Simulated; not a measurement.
The numbers below are computed, except where a source is named.
All-electron atom: Th11+ in [Kr] 4d10 4f14 5s1 5p6 5d10 6s2 (not the ground configuration). Level of theory: scalar-relativistic Kohn-Sham, PBEsol, spin-polarised, spherical densities, finite nucleus; open shells are filled with parallel spins first (spin-orbit coupling, left out, can overturn this in heavy ions); Fermi nuclear charge, rms radius 5.7848 fm (a radial shooting solver on a logarithmic mesh with Libxc functionals).

Normalised radial functions P(r) = r R(r), r in bohr:

| r | 5s up | 6s down |
|---|---|---|
| 0.001731 | 0.1922 | 0.1001 |
| 0.001983 | 0.2068 | 0.1077 |
| 0.00229 | 0.2223 | 0.1158 |
| 0.002645 | 0.2374 | 0.1237 |
| 0.003055 | 0.2517 | 0.1311 |
| 0.0035 | 0.2637 | 0.1374 |
| 0.004042 | 0.2741 | 0.1428 |
| 0.004668 | 0.2811 | 0.1464 |
| 0.005348 | 0.2835 | 0.1476 |
| 0.006176 | 0.2802 | 0.1459 |
| 0.007132 | 0.2693 | 0.1402 |
| 0.008237 | 0.2492 | 0.1297 |
| 0.009437 | 0.2203 | 0.1146 |
| 0.0109 | 0.1778 | 0.0925 |
| 0.01259 | 0.1223 | 0.0635 |
| 0.01442 | 0.0577 | 0.0298 |
| 0.01665 | -0.0225 | -0.0120 |
| 0.01923 | -0.1118 | -0.0586 |
| 0.02221 | -0.2052 | -0.1072 |
| 0.02545 | -0.2901 | -0.1514 |
| 0.02939 | -0.3663 | -0.1909 |
| 0.03394 | -0.4161 | -0.2166 |
| 0.03889 | -0.4264 | -0.2216 |
| 0.04491 | -0.3865 | -0.2003 |
| 0.05186 | -0.2866 | -0.1476 |
| 0.0599 | -0.1276 | -0.0642 |
| 0.06862 | 0.0644 | 0.0362 |
| 0.07925 | 0.2841 | 0.1506 |
| 0.09153 | 0.4777 | 0.2504 |
| 0.1049 | 0.5896 | 0.3064 |
| 0.1211 | 0.5863 | 0.3007 |
| 0.1399 | 0.4303 | 0.2143 |
| 0.1615 | 0.1319 | 0.0540 |
| 0.1851 | -0.2281 | -0.1354 |
| 0.2137 | -0.5953 | -0.3219 |
| 0.2468 | -0.8297 | -0.4287 |
| 0.2828 | -0.8383 | -0.4078 |
| 0.3266 | -0.5838 | -0.2410 |
| 0.3771 | -0.1016 | 0.0394 |
| 0.4356 | 0.4881 | 0.3483 |
| 0.499 | 1.0014 | 0.5671 |
| 0.5763 | 1.3655 | 0.6287 |
| 0.6656 | 1.4729 | 0.4706 |
| 0.7625 | 1.3496 | 0.1432 |
| 0.8806 | 1.0611 | -0.3019 |
| 1.017 | 0.7207 | -0.7207 |
| 1.175 | 0.4216 | -0.9961 |
| 1.346 | 0.2196 | -1.0677 |
| 1.554 | 0.0930 | -0.9543 |
| 1.795 | 0.0324 | -0.7177 |
| 2.056 | 0.0098 | -0.4688 |
| 2.375 | 0.0022 | -0.2505 |
| 2.743 | 0.0004 | -0.1096 |
| 3.167 | 0.0000 | -0.0383 |
| 3.629 | 0.0000 | -0.0112 |
| 4.191 | 0.0000 | -0.0023 |

5s up: eigenvalue -439.63 eV, 4 radial nodes at r = 0.0160, 0.0657, 0.170, 0.387 bohr, <r> = 0.691 bohr, 90 % of the charge inside 0.973 bohr. 6s down: eigenvalue -180.52 eV, 5 radial nodes at r = 0.0160, 0.0655, 0.168, 0.370, 0.800 bohr, <r> = 1.37 bohr, 90 % of the charge inside 1.90 bohr.

Run time: the calculation behind this took 0.23 s on one thread (processor not recorded).
